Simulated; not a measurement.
Consider the formal hydrolysis of a Ga–C bond: `O=[C](O)[GaH2]` + H₂O → `[OH][GaH2]` + `O=CO`.

Isolated molecules relaxed with PBE0-D4/def2-TZVP; ΔE leaves out vibrations. CCSD(T)/CBS is the MP2 limit (def2-TZVPP, def2-QZVPP) plus CCSD(T) − MP2 in def2-TZVPP, frozen cores. This one scheme is used for every species. Functionals use def2-TZVPP. B3LYP here is the variant with VWN-RPA as its local correlation; programs differ in this. For Ga outer-core shells are correlated without core-valence functions, which leaves a few kJ/mol of doubt a bond. Scalar relativity is left out up to krypton. One conformer a species, not always the lowest.

| level | ΔE (kcal/mol) |
| --- | --- |
| BHLYP-D4 | -19.5 |
| ωB97M-V | -18.6 |
| PBE-QIDH | -19.3 |
| PBE | -17.9 |
| B3LYP | -19.7 |
| MP2/def2-QZVPP | -19.3 |
| HF/CBS(def2) | -22.1 |
| MP2/CBS(def2) | -18.8 |

Question: What does CCSD(T)/CBS give? (An estimate is asked.)

Answer: The calculation gave: -18.1 kcal/mol. The listed levels differ from it by -1.4, -0.5, -1.2, 0.2, -1.6, -1.2, -4.0, -0.7 kcal/mol.

Largest T1 diagnostic among the species: 0.017.

From BLYP to BHLYP (50 % exact exchange), in def2-TZVPP and without D4, ΔE moves by −1.1 kcal/mol. Leaving LDA and LC-ωPBE aside and taking each functional with its dispersion term where it has one, the values, not all of them listed here, spread over 3.6 kcal/mol, from B97M-V to revPBE-D4. At CCSD(T), def2-SVP lies −4.4 kcal/mol from the extrapolated value and def2-TZVPP −1.1 kcal/mol.

CCSD(T)/CBS has its own doubt, a few kJ/mol and more with outer-core shells, so smaller differences from it don't rank the levels.

Wall-clock times of runs on species here (3 to 7 atoms): revPBE-D4/def2-TZVPP single point (4 runs), 0.2 to 3.6 s each; PBE-D4/def2-TZVPP single point (4 runs), 0.25 to 4.1 s each; wB97M-V/def2-TZVPP single point (4 runs), 0.55 to 15 s each; PBE0-D4/def2-TZVP vibrational analysis (4 runs), 0.8 s to 2.7 min each. They ran on 2 threads of AMD EPYC or Intel Xeon Platinum 8175M (where recorded). Some hosts were shared with other jobs. The program was a development build.
